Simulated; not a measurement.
Consider the redistribution: `CB1O[SiH2]1` + `O[Si]([SiH3])(Cl)Cl` → `OB1O[SiH2]1` + `C[Si]([SiH3])(Cl)Cl`.

Calculated with an electronic-structure code (gas phase, PBE0-D4/def2-TZVP geometries, no zero-point term in ΔE). CCSD(T)/CBS adds triple-zeta CCSD(T) − MP2 to the extrapolated MP2 energy (def2 sets, frozen cores). Functionals use def2-TZVPP. B3LYP here is the variant with VWN-RPA as its local correlation; programs differ in this. HSE06 is defined as in plane-wave codes. Each species was taken in one conformer, which may not be the lowest.

`CB1O[SiH2]1`:

Cartesian coordinates in Å:
```
C -0.699 -1.270 -0.755
B -0.022 -0.032 -0.125
O 0.549 1.075 -0.635
Si 0.696 1.243 1.100
H -0.711 -1.223 -1.847
H -1.726 -1.365 -0.392
H -0.180 -2.182 -0.445
H 2.119 1.310 1.514
H -0.026 2.445 1.586
```

`O[Si]([SiH3])(Cl)Cl`:

Cartesian coordinates in Å:
```
O -1.234 0.954 1.154
Si -0.153 -0.204 0.782
Si 0.524 0.072 -1.429
Cl 1.458 -0.101 2.054
Cl -0.988 -2.062 1.059
H -1.613 0.974 2.036
H 1.510 -0.992 -1.745
H 1.152 1.408 -1.588
H -0.656 -0.048 -2.323
```

`OB1O[SiH2]1`:

```xyz
7

O     1.069    0.753    1.607
B     0.459    0.317    0.495
O     0.784    0.493   -0.807
Si   -0.666   -0.463   -0.816
H     0.625    0.484    2.414
H    -1.804    0.221   -1.477
H    -0.468   -1.805   -1.417
```

`C[Si]([SiH3])(Cl)Cl`:

```xyz
11

C     0.653    0.578    1.540
Si    0.592    0.325   -0.296
Si   -1.241   -0.884   -1.097
Cl    0.579    2.172   -1.211
Cl    2.304   -0.662   -0.879
H    -0.231    1.124    1.875
H     0.688   -0.386    2.052
H     1.543    1.151    1.810
H    -1.244   -2.242   -0.490
H    -1.144   -0.996   -2.575
H    -2.499   -0.182   -0.729
```

```tsv
level	ΔE (kcal/mol)	difference from CCSD(T)/CBS
LDA (SPW92)	-3.9	-1.6
PBE-D4	-3.8	-1.5
BLYP-D4	-2.7	-0.4
r2SCAN-D4	-2.9	-0.6
B97M-V	-2.6	-0.3
PBE0-D4	-3.7	-1.4
B3LYP-D4	-2.7	-0.4
r2SCANh-D4	-3.0	-0.7
r2SCAN0-D4	-3.0	-0.7
HSE06-D4	-3.7	-1.4
BHLYP-D4	-2.5	-0.2
ωB97X-V	-2.8	-0.5
B2PLYP	-2.3	0.0
PBE-QIDH	-3.2	-0.9
PBE	-3.5	-1.2
revPBE	-3.3	-1.0
BLYP	-2.3	0.0
r2SCAN	-2.8	-0.5
PBE0	-3.4	-1.1
B3LYP	-2.3	0.0
r2SCAN0	-2.9	-0.6
HSE06	-3.4	-1.1
BHLYP	-2.1	0.2
CAM-B3LYP	-2.2	0.1
LC-ωPBE	-3.1	-0.8
RPA@PBE/def2-TZVPP	-2.8	-0.5
HF/def2-SVP	-6.0	-3.7
MP2/def2-SVP	-7.5	-5.2
CCSD/def2-SVP	-7.1	-4.8
HF/def2-TZVPP	-1.9	0.4
MP2/def2-TZVPP	-2.9	-0.6
SCS-MP2/def2-TZVPP	-2.5	-0.2
CCSD/def2-TZVPP	-2.5	-0.2
CCSD(T)/def2-TZVPP	-2.7	-0.4
HF/def2-QZVPP	-1.8	0.5
MP2/def2-QZVPP	-2.6	-0.3
SCS-MP2/def2-QZVPP	-2.3	0.0
HF/CBS(def2)	-1.8	0.5
MP2/CBS(def2)	-2.4	-0.1
CCSD/CBS(def2)	-2.1	0.2
CCSD(T)/CBS	-2.3	0
```

Largest T1 diagnostic among the species: 0.015.

Leaving LDA and LC-ωPBE aside and taking each functional with its dispersion term where it has one, the values spread over 1.4 kcal/mol, from PBE-D4 to B2PLYP. In def2-TZVPP, CCSD(T) changes the Hartree–Fock value by −0.8 kcal/mol (the triples alone add −0.2 kcal/mol) and MP2 changes it by −1.0 kcal/mol. At CCSD(T), def2-SVP lies −5.2 kcal/mol from the extrapolated value and def2-TZVPP −0.4 kcal/mol.

CCSD(T)/CBS has its own doubt, a few kJ/mol and more with outer-core shells, so smaller differences from it don't rank the levels.

Wall times of runs on species here (7 to 11 atoms): BLYP-D4/def2-TZVPP single point (4 runs), 1.7 to 2.7 s each on 2 to 4 threads; CCSD(T)/def2-SVP single point (4 runs), 1.6 to 5.5 s each on 2 to 4 threads; B3LYP-D4/def2-TZVPP single point (4 runs), 3.3 to 7.5 s each on 2 to 4 threads; HSE06-D4/def2-TZVPP single point, 5.5 s on 4 threads; MP2/def2-QZVPP single point (4 runs), 12 to 28 s each on 2 to 4 threads; PBE0-D4/def2-TZVP vibrational analysis (4 runs), 73 s to 3.2 min each on 2 to 4 threads. They ran on various Arm Neoverse and Intel Xeon processors (where recorded). Some hosts were shared, and the program was a development build.
